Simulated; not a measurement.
The numbers below are computed, except where a source is named.
Problem. The nobelium ion No5+ is in [Rn] 5f(5/2: 6, 7/2: 5). Level of theory: Dirac Kohn-Sham, BLYP, spin-unpolarised, spherical densities, finite nucleus; Fermi nuclear charge, rms radius of each element as measured or else 0.836 A^(1/3) + 0.57 fm (a radial shooting solver on a logarithmic mesh with Libxc functionals). Sub-shells are occupied by j as written (lower j first in brackets). One electron is removed from 6p1/2, 5f5/2, 5f7/2, 6p3/2 in turn, with full relaxation. Which removal costs least, and what does each cost?

Solution. 5f7/2 80.025 eV; 5f5/2 82.867 eV; 6p3/2 87.717 eV; 6p1/2 108.67 eV. The 5f7/2 electron leaves first.

Cost: 5 timed runs behind this took 0.21 s of wall time each, on one thread (processor not recorded).
